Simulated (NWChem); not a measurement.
CH5NOSi2; SMILES [Si@H]1([SiH3])N=CO1

```xyz
10

Si    -0.0058     2.0193     0.2542
Si     0.0814    -0.1525    -0.6305
N      1.1333    -1.3465     0.1803
C      0.0150    -1.8829     0.5250
O     -1.1166    -1.2347     0.0654
H     -0.0535     1.9500     1.7372
H      1.2034     2.7747    -0.1709
H     -1.2170     2.7218    -0.2494
H      0.0685    -0.2032    -2.1165
H     -0.1497    -2.7767     1.1321
```
Atoms are numbered in this order, from 1.

All runs: NWChem. Medium grid unless said otherwise, to which SCAN and Minnesota functionals are sensitive. Geometry: optimised at B3LYP/6-31G* (spherical d). Total energies of different functionals are on different scales.

| level | energy (Ha) | highest occupied level (eV) | orbital gap (eV) | dipole (D) |
|---|---|---|---|---|
| PBE/def2-TZVP | -749.6727 | [?] | [?] | 1.49 |
| B3LYP/def2-TZVP | -750.2077 | -7.64 | 6.32 | 1.50 |
| BLYP/def2-TZVP | -750.1172 | -6.29 | 4.43 | 1.49 |
| TPSSh/def2-TZVP | -750.2119 | -7.07 | 5.57 | 1.45 |
| LDA (Slater exchange, VWN5)/def2-TZVP | -746.5098 | -6.57 | 4.31 | 1.57 |
| M06-2X/def2-TZVP | -750.0531 | -9.25 | 8.96 | 1.55 |

**Question.** What belongs in the gaps?

**Answer.** 
- PBE/def2-TZVP, highest occupied level (eV): -6.41
- PBE/def2-TZVP, orbital gap (eV): 4.38
